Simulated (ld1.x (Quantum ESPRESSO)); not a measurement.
# Logarithmic derivatives: Th, RRKJ

thorium, norm-conserving RRKJ (Kleinman–Bylander form), made with ld1.x (Quantum ESPRESSO) 7.5 (PBE, scalar-relativistic). Core [Xe] 4f14 5d10, reference 5f0 6s2 6p6 6d2 7s1.5 7p0 (charge +0.5). Waves: 6p (bound): rc 2.45 bohr; 6d (bound): rc 3.70 bohr; 5f (bound, empty): rc 1.90 bohr; 6s (bound): rc 2.55 bohr. Local part: the s channel. Core correction: none. rho0 = 0.02.

Occupied shells without a wave of their own: 7s. They enter only through the test configuration that unscreens the potential.

The phase is arctan(r·u′/u) with u = r·R(r), unwrapped; energies in Ry, scanned from -6 to 5 Ry. A pole is an energy at which the radial function vanishes at the test radius. The pseudo phase is shifted by a multiple of π to meet the all-electron one at the reference energy, and phase errors are pseudo minus all-electron; the curves can meet again beyond the range given. Levels narrower than the energy grid can be missing from the lists of poles. n/a: not evaluated, since a narrow level or a reset projector energy made the automatic matching unsafe.

Problem. For each channel, where are the poles, and over which energies does the pseudopotential scatter like the atom?

Solution.

| channel | radius (bohr) | reference energy (Ry) | poles, all-electron | poles, pseudo | unbroken range about the reference energy with phases within 0.05 rad | phase error 1 Ry above the reference energy (rad) |
| --- | --- | --- | --- | --- | --- | --- |
| s | 3.98 | -3.58 | 0.38, 4.58 | -3.62, -0.26, 2.66 | n/a | n/a |
| p | 3.98 | -1.93 | -1.89, 1.37 | -1.93, 1.08, 4.61 | not even at the reference energy | -0.013 |
| d | 3.98 | -0.42 | -0.12, 3.01 | -0.15, 2.73 | not even at the reference energy | -0.025 |
| f | 3.98 | -0.49 | -0.46, 1.87 | -0.50, 1.71 | not even at the reference energy | -0.214 |

A Bessel basis up to 400 Ry misses an occupied level by 0.53 Ry, so cutoffs and ghosts were not judged. The potential misses its own reference levels by up to 4.9 eV, so it is not fit for use.

Phases in the d channel:

```csv
E (Ry),all-electron,pseudo
-6.00,1.465,1.465
-5.48,1.460,1.459
-4.96,1.454,1.453
-4.44,1.446,1.446
-3.92,1.437,1.437
-3.40,1.426,1.425
-2.88,1.411,1.410
-2.36,1.390,1.389
-1.84,1.358,1.356
-1.32,1.295,1.290
-0.80,1.056,1.023
-0.28,-1.412,-1.451
0.24,-1.732,-1.745
0.76,-1.986,-2.033
1.28,-3.423,-3.749
1.80,-4.444,-4.502
2.32,-4.617,-4.650
2.84,-4.694,-4.727
3.36,-4.748,-4.796
3.88,-4.803,-4.914
4.40,-4.890,-5.589
4.92,-5.158,-7.543
```

Timing: the run behind this took 3.2 s of wall time on one thread (processor not recorded).
